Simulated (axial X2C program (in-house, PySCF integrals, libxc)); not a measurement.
**What spin–orbit coupling does to BhB**

Calculated with an in-house all-electron X2C program for linear molecules (integrals from PySCF). Spin-free means the one-electron spin-free X2C Hamiltonian; two-component (2c) means X2C with spin–orbit coupling and atomic mean-field two-electron Coulomb and Gaunt terms, so the difference of the two also holds small scalar two-electron terms. Basis: Bh dyall-cv3z [14s16p12d9f4g], B dyall-v3z [7s6p2d1f] (cores contracted in-house); Gaussian nuclei, density fitting, unrestricted open shells. Masses: Bh 270 u (mass number), B 11.009 u.

Spin-free state: M_S = 1, Λ = 0 (beyond evenly filled blocks: δ+α, δ-α); fragments Bh + B.

| level | Re (Å) | ωe (cm⁻¹) | De (eV) | μ (D) |
| --- | --- | --- | --- | --- |
| PBE50 | 1.885 | 864.7 | 2.223 | -2.99 |
| r2SCAN | 1.896 | 865.9 | 3.179 | -2.39 |

Dipoles are positive if B is the positive end.

Two-component determinant lowest at the distance of the search:

Ω = 2 (⟨Sz⟩ = 0.35, ⟨Lz⟩ = 1.65 at PBE50); fragments Bh + B.

```json
{"level": "PBE50", "Re (Å)": "1.895", "ωe (cm⁻¹)": "782.1", "De (eV)": "2.365", "μ (D)": "-2.09"}
{"level": "r2SCAN", "Re (Å)": "1.891", "ωe (cm⁻¹)": "843.6", "De (eV)": "2.874", "μ (D)": "-1.89"}
```

(1) From the two tables, how do the constants change at the PBE50 level (2c against spin-free)?

Occupations by symmetry block were frozen at the best pattern of an incomplete PBE0 search. De is counted from the lowest determinant-based energies of the atoms at the same level, without counterpoise correction. Density functionals use the spin component along the axis (collinear). The 2c atoms are single determinants rather than J levels; their spin–orbit lowering is only partly caught, and De is too large by that part. This holds for PBE50, r2SCAN. Other states lie close and PBE0, whose exact exchange favours high spin, may order them wrongly; the determinant shown need not be the ground state. The nearest other spin-free determinant of the search, M_S = 2, Λ = 0, lies 0.08 eV up at the distance of the search. The functionals have no current-density term, which raises determinants with orbital currents, atoms included. With several unpaired electrons one determinant need not be a pure state. A state of lower Ω lies just above, and one determinant can place such states too high, so the state shown need not be the lowest. The search has Ω = 1 only 0.01 eV up. The determinant is spin-polarised beyond a pure state at some levels (its spin-free form has ⟨S²⟩ too high), which makes Re and μ there less reliable.

Answers

(1) At the PBE50 level Re rises by 0.010 Å and ωe goes down by 82.6 cm⁻¹; De is not compared, since the atomic limits differ or miss part of their spin–orbit lowering. The two determinants differ in configuration, so these shifts compare two states and are not the spin–orbit effect on one state.

Time and hardware: 4 timed runs behind this (inputs of 2 atoms) took 13 to 24 s of wall time each, on 2 threads of Arm Neoverse V2. The hosts were shared with other jobs, which can slow a run.
